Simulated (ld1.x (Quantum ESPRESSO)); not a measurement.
Building the ultrasoft potential for Co (Z = 27) (PBE, fully relativistic).

* Element: cobalt
* Generator: ld1.x (Quantum ESPRESSO) 7.5
* Type: ultrasoft
* Functional: PBE
* Relativity: fully relativistic
* Frozen core: [Ar]
* Valence charge: 9
* Reference configuration: 3d7 4s2 4p0
* Partial waves: 4s (bound): rcut 1.85, rcutus 2.10 bohr; 4s channel at 0.3 Ry: rcut 1.85, rcutus 2.10 bohr; 4p (bound, empty): rcut 3.20, rcutus 3.55 bohr; 4p channel at 0.5 Ry: rcut 3.20, rcutus 3.55 bohr; 3d (bound): rcut 0.90, rcutus 1.00 bohr; 3d channel at 2.75 Ry: rcut 0.90, rcutus 1.00 bohr; 4f channel at 0.4 Ry: rcut 2.85, rcutus 3.50 bohr; 4f channel at 1.7 Ry: rcut 2.85, rcutus 3.50 bohr
* Local potential: all-electron potential smoothed inside 2.55 bohr (lloc = -1)
* Core correction: Bessel-smoothed model core inside 0.45 bohr
* Augmentation charge: PSQ, radius 0.85 bohr

Open shells are filled in proportion to 2j + 1 (rel_dist='average').

(1) Estimate the cutoffs (Ry, on a coarse ladder) from which the occupation-weighted sum of valence levels, in a spherical-Bessel basis at the reference potential, stays within 10 and 1 mRy of its value at 400 Ry.

(2) Does the potential have ghost states?

(3) Is the overlap operator S = 1 + Σ q|β⟩⟨β| positive definite (Bessel basis up to 400 Ry)?

(4) Which valence shell sets the plane-wave cutoff?

(5) Tests: 3d7 4s1 4p0; 3d7 4s0 4p0; 3d6 4s0 4p0; 3d6 4s2 4p1; 3d7 4s0 4p2; 3d8 4s1 4p0; 3d8 4s0 4p0. Which has the largest error in its energy relative to the reference configuration, and how large is it?

Results:

(1) 110 Ry and 200 Ry.

(2) No extra level below or beside the all-electron valence levels (s, p1/2, p3/2, d3/2, d5/2, f5/2, f7/2 tested).

(3) Yes: its lowest eigenvalue is 0.43 (s channel).

(4) 3d: its level needs 140 Ry to come within 1 mRy, against 8 Ry for 4s.

(5) 3d6 4s0 4p0, with -695 meV (all-electron minus pseudo) on +61.69 eV.

The run behind this took 3.7 s on one thread (processor not recorded).
